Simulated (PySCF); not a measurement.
A side-by-side comparison of computed properties.

First species: C4H8N2SSi.
InChI=1S/C4H8N2SSi/c1-7-8-6-3-2-5-4-6/h2-4H,8H2,1H3

Second species: C3H2ClNS.
Geometry (PBE0-D3(BJ)/def2-SVP, Å), atoms numbered from 1 in this order:
```
atom  x, y, z in Å
Cl1    3.171   -0.039   -0.053
C2     1.484    0.202   -0.074
C3     0.504   -0.686    0.293
C4    -0.769   -0.078    0.121
N5    -0.788    1.154   -0.332
S6     0.760    1.679   -0.588
H7     0.690   -1.696    0.657
H8    -1.723   -0.568    0.340
```

Levels: PBE0/def2-SVPD for dipole moment, HOMO energy, LUMO energy, HOMO–LUMO gap, static isotropic polarisability and electronic spatial extent ⟨r²⟩ about the centre of nuclear charge; TDDFT PBE0/def2-SVPD for lowest singlet excitation; PBE0-D3(BJ)/def2-SVP for rotational constant A and rotational constant C. Geometries: PBE0-D3(BJ)/def2-SVP. Each species is one conformer at its optimised geometry, gas phase, non-relativistic unless stated. Electronic properties by PySCF.

The conformers computed, where there is a choice (atom-mapped SMILES and torsion angles):
- `[CH3:1][S:2][SiH2:3][n:4]1[cH:5][cH:6][n:7][cH:8]1`: C1–S2–Si3–N4 -59°, S2–Si3–N4–C5 142°

```tsv
property	column X	column Y
dipole moment	3.32 D	1.70 D
HOMO energy	-6.80 eV	-7.78 eV
LUMO energy	-0.22 eV	-1.43 eV
HOMO–LUMO gap	6.58 eV	6.35 eV
lowest singlet excitation	5.69 eV	5.51 eV
static isotropic polarisability	104.7 au	71.2 au
electronic spatial extent ⟨r²⟩ about the centre of nuclear charge	1491 bohr²	768 bohr²
rotational constant A	3.041 GHz	5.760 GHz
rotational constant C	0.801 GHz	1.408 GHz
```

(1) Which column belongs to which species?

(2) How does each property change from the first species to the second?

Results:

(1) Column X is the first species and column Y the second. The first has 16 atoms and 76 electrons, the second 8 and 60.

(2) dipole moment -1.62 D; HOMO energy -0.98 eV; LUMO energy -1.21 eV; HOMO–LUMO gap -0.23 eV; lowest singlet excitation -0.18 eV; static isotropic polarisability -33.5 au; electronic spatial extent ⟨r²⟩ about the centre of nuclear charge -723 bohr²; rotational constant A +2.719 GHz; rotational constant C +0.607 GHz.

On the first: S1 lies 0.89 eV below the HOMO–LUMO gap; its leading configuration is HOMO→LUMO, weight 0.88. The principal polarisabilities are 89.3, 101.3 and 123.5 au; their mean is the isotropic value.

On the second: The dipole equals about 5.7 × 10⁻³⁰ C·m (1 D = 3.33564 × 10⁻³⁰ C·m).

Wall-clock times with 8 to 16 atoms in the input: TDDFT PBE0/def2-SVPD (2 runs), 54 to 77 s each; PBE0-D3(BJ)/def2-SVP geometry optimisation (2 runs), 21 s to 2.2 min each. They ran on one thread (processor not recorded). This isn't a like-for-like benchmark.
